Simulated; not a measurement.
Reactions of `BN([SiH2][SiH3])[SiH2]Cl`.

Calculated with an electronic-structure code (gas phase, PBE0-D4/def2-TZVP geometries, no zero-point term in ΔE). CCSD(T)/CBS is the MP2 limit (def2-TZVPP, def2-QZVPP) plus CCSD(T) − MP2 in def2-TZVPP, frozen cores. This one scheme is used for every species. Functionals use def2-TZVPP. For Ge, Se outer-core shells are correlated without core-valence functions, which leaves a few kJ/mol of doubt a bond. Scalar relativity is left out up to krypton. One conformer a species, not always the lowest.

```tsv
reaction	CCSD(T)/CBS(def2) (eV)
`BN([SiH2][SiH3])[SiH2]Cl` + `[GeH3][SiH2][GeH3]` → `[SiH3][SiH2][GeH2][SiH2][GeH3]` + `BN[SiH2]Cl`	0.05
`BN([SiH2][SiH3])[SiH2]Cl` + `Cl[SiH2][SeH]` → `B[Se][SiH2]Cl` + `[SiH3][SiH2]N[SiH2]Cl`	?
`BN([SiH2][SiH3])[SiH2]Cl` + `NCS` → `NC(S)[SiH2]Cl` + `BN[SiH2][SiH3]`	0.61
`BN([SiH2][SiH3])[SiH2]Cl` + `O=CO` → `O=CO[SiH2][SiH3]` + `BN[SiH2]Cl`	-0.39
`BN([SiH2][SiH3])[SiH2]Cl` + `CC[SeH]` → `B[Se]CC` + `[SiH3][SiH2]N[SiH2]Cl`	0.22
`BN([SiH2][SiH3])[SiH2]Cl` + PH₃ → `[SiH3]P` + `BN([SiH3])[SiH2]Cl`	-0.20
`BN([SiH2][SiH3])[SiH2]Cl` + `Cl[SiH]1N[SiH2]1` → `BN1[SiH2][SiH]1Cl` + `[SiH3][SiH2]N[SiH2]Cl`	0.08
`BN([SiH2][SiH3])[SiH2]Cl` + `C[SiH2]O` → `BO[SiH2]C` + `[SiH3][SiH2]N[SiH2]Cl`	?
`BN([SiH2][SiH3])[SiH2]Cl` + `[SH][GeH3]` → `[SiH3][SiH2][S][GeH3]` + `BN[SiH2]Cl`	?
`BN([SiH2][SiH3])[SiH2]Cl` + `S[SiH](Cl)Cl` → `Cl[SiH2]S[SiH](Cl)Cl` + `BN[SiH2][SiH3]`	-0.08
```

Q: Fill in the missing values. (An estimate is asked.)

A: the program gave: `BN([SiH2][SiH3])[SiH2]Cl` + `Cl[SiH2][SeH]` → `B[Se][SiH2]Cl` + `[SiH3][SiH2]N[SiH2]Cl`: +0.31 eV; `BN([SiH2][SiH3])[SiH2]Cl` + `C[SiH2]O` → `BO[SiH2]C` + `[SiH3][SiH2]N[SiH2]Cl`: -0.19 eV; `BN([SiH2][SiH3])[SiH2]Cl` + `[SH][GeH3]` → `[SiH3][SiH2][S][GeH3]` + `BN[SiH2]Cl`: -0.27 eV.

Largest T1 diagnostic: 0.016, for `O=CO`.

Wall-clock times of runs on species here (4 to 17 atoms): PBE0-D4/def2-TZVPP single point (25 runs), 0.65 to 8.5 s each on 2 to 4 threads, plus one NVIDIA H100 GPU for 3 of the runs; PBE0-D4/def2-TZVP vibrational analysis (19 runs), 8.5 s to 6.3 min each on 2 to 4 threads. They ran on various AMD EPYC, Arm Neoverse and Intel Xeon processors (where recorded). Some hosts and some GPUs were shared with other jobs. The program was a development build.
